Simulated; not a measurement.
`B[SiH](C)Cl` + `C=C=N` → `BN=C=C` + `C[SiH2]Cl` at 400 K and 1 bar (cleavage of the B–Si bond).

Program: an electronic-structure code. Geometries: PBE0-D4/def2-TZVP. ΔE: electronic, gas phase. CCSD(T)/CBS adds triple-zeta CCSD(T) − MP2 to the extrapolated MP2 energy (def2 sets, frozen cores). This one scheme is used for every species. One conformer a species, not always the lowest.

```csv
species,CCSD(T)/CBS energy (Eh),H − E (kJ/mol),S (J/(mol·K))
`B[SiH](C)Cl`,-815.33808,209.0,376.1
`C=C=N`,-132.55079,133.3,267.3
`BN=C=C`,-157.96924,170.8,302.3
`C[SiH2]Cl`,-789.97638,169.2,322.9
```

H − E and S are ideal-gas, rigid-rotor, harmonic terms from PBE0-D4/def2-TZVP, for one conformer and one mirror image of each species. 1 Eh = 2625.50 kJ/mol, R = 8.31446 J/(mol·K).

Problem. By hand: ΔE, ΔH, ΔS and ΔG.

Solution. ΔE = (-157.96924) + (-789.97638) − (-815.33808) − (-132.55079) = -0.05675 Eh = -149.0 kJ/mol. Δ(H − E) = 170.8 + 169.2 − 209.0 − 133.3 = -2.3, so ΔH = -151.3 kJ/mol. ΔS = 302.3 + 322.9 − 376.1 − 267.3 = -18.2 J/(mol·K). ΔG = -151.3 − 400 × (-18.2)/1000 = -144.0 kJ/mol.

Problem. By hand: the equilibrium constant, and the temperature at which ΔG would vanish if ΔH and ΔS stayed fixed.

Solution. log₁₀ K = −ΔG/(RT ln 10) = 18.8. ΔG = 0 at ΔH/ΔS = 8313 K, far beyond where these terms or the molecules hold.

ΔH outweighs TΔS. A doubt of 5 kJ/mol in ΔE shifts log₁₀ K by 0.7 here. Other conformers and mirror images would add mixing entropy, several J/(mol·K) or more a flexible species. These are equilibria of isolated gas molecules and say nothing of rates. Largest T1 diagnostic: 0.017 (customary marks: 0.02 for closed shells, 0.045 for open ones).

Wall-clock times of runs on species here (6 to 10 atoms): PBE0-D4/def2-TZVP relaxation (4 runs), 7.5 to 86 s each; PBE0-D4/def2-TZVP vibrational analysis (4 runs), 15 s to 2.7 min each. They ran on 2 to 4 threads of Arm Neoverse V2 (where recorded). Some hosts were shared, so the times are rough. The program was a development build.
